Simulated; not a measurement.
`C#C[SeH]` + `CO[SiH2]F` → `CO[SiH](F)[SeH]` + acetylene  (formal exchange of groups at the Se–C bond)

Calculated with an electronic-structure code (gas phase, PBE0-D4/def2-TZVP geometries, no zero-point term in ΔE). CCSD(T)/CBS is the MP2 limit (def2-TZVPP, def2-QZVPP) plus CCSD(T) − MP2 in def2-TZVPP, frozen cores. This one scheme is used for every species. For Se outer-core shells are correlated without core-valence functions, which leaves a few kJ/mol of doubt a bond. Scalar relativity is left out up to krypton. One conformer a species, not always the lowest.

```tsv
species	CCSD(T)/CBS(def2) energy (Eh)
`C#C[SeH]`	-2477.92583
`CO[SiH2]F`	-505.20189
`CO[SiH](F)[SeH]`	-2905.94213
`C#C`	-77.22717
```

Problem. Work out ΔE.

Solution. ΔE = (-2905.94213) + (-77.22717) − (-2477.92583) − (-505.20189) = -0.04158 Eh = -1.13 eV.

Problem. What do rigid-rotor, harmonic-oscillator terms from PBE0-D4/def2-TZVP frequencies (298.15 K, 1 bar) make of the CCSD(T)/CBS value? (Best estimate.)

Solution. The program gave: ΔZPE = +0.03 eV, ΔH = -1.08 eV, ΔS = -19 J/(mol·K), ΔG = -1.02 eV.

Largest T1 diagnostic among the species: 0.013.

At CCSD(T), def2-SVP lies +0.15 eV from the extrapolated value and def2-TZVPP +0.09 eV. From PBE to PBE0 (25 % exact exchange), in def2-TZVPP and without D4, ΔE moves by −0.05 eV. Leaving LDA and LC-ωPBE aside and taking each functional with its dispersion term where it has one, the values, not all of them listed here, spread over 0.11 eV, from r2SCAN0-D4 to BLYP-D4. LDA lies −0.04 eV from PBE without D4.

Wall-clock times of runs on species here (4 to 10 atoms): BLYP-D4/def2-TZVPP single point (4 runs), 0.35 to 2.4 s each; CCSD(T)/def2-SVP single point (4 runs), 0.25 to 6 s each; MP2/def2-QZVPP single point (3 runs), 8 to 22 s each; PBE0-D4/def2-TZVP vibrational analysis (4 runs), 6 s to 2.1 min each. They ran on 2 to 4 threads of AMD EPYC 7B13 or Intel Xeon Platinum 8488C (where recorded). Some hosts were shared, and the program was a development build.
